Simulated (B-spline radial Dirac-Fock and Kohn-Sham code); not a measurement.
# Auger decay of the M4 hole in Cm⁶⁺

System: Cm⁶⁺, 1s2 2s2 2p6 3s2 3p6 3d10 4s2 4p6 4d10 4f14 5s2 5p6 5d10 5f4 6s2 6p6, inside a Watson sphere of charge -6 and radius 1.8 Å (a model of the Madelung potential; inside it an electron's potential energy is raised by 48.0 eV).

These are calculated numbers from a radial atomic solver; the model is one-electron (LDA, Dirac) transition rates at Dirac-Fock energies. Kinetic energies are configuration averages from the vacuum level; the two-hole energies are estimated from single-hole states.

```tsv
transition	kinetic energy (eV)	width (meV)	share (%)
M4-M5O4	16.17	206	5.2
M4-M5O5	28.30	31.5	0.8
M4-M5O6	152.0	71.7	1.8
M4-N1N4	1520.0	111	2.8
M4-N2N4	1707.1	101	2.5
M4-N1N6	1954.1	69.1	1.7
M4-N3N4	1999.4	189	4.7
M4-N2N6	2138.1	54.8	1.4
M4-N2N7	2150.3	31.2	0.8
M4-N4N4	2288.2	178	4.5
M4-N4N5	2341.5	347	8.7
M4-N4N6	2726.6	223	5.6
M4-N4N7	2737.1	261	6.6
M4-N5N6	2777.3	269	6.7
M4-N4O3	2989.2	46.1	1.2
M4-N4O4	3106.1	61.8	1.6
M4-N4O5	3117.3	70.8	1.8
M4-N5O4	3159.1	47.7	1.2
M4-N6N6	3159.2	267	6.7
M4-N6N7	3172.1	762	19.2
M4-N6O4	3541.9	34.0	0.9
M4-N6O5	3553.5	51.9	1.3
M4-N7O4	3555.6	32.3	0.8
M4-N6O7	3678.7	26.7	0.7
```

The listed channels hold 89 % of the non-radiative rate. Summed by principal shells, of 3.98 eV in all: MNN 74.7 %, MNO 15.2 %, MMO 8.0 %, MOO 0.9 %, MNP 0.8 %, MMP 0.3 %.
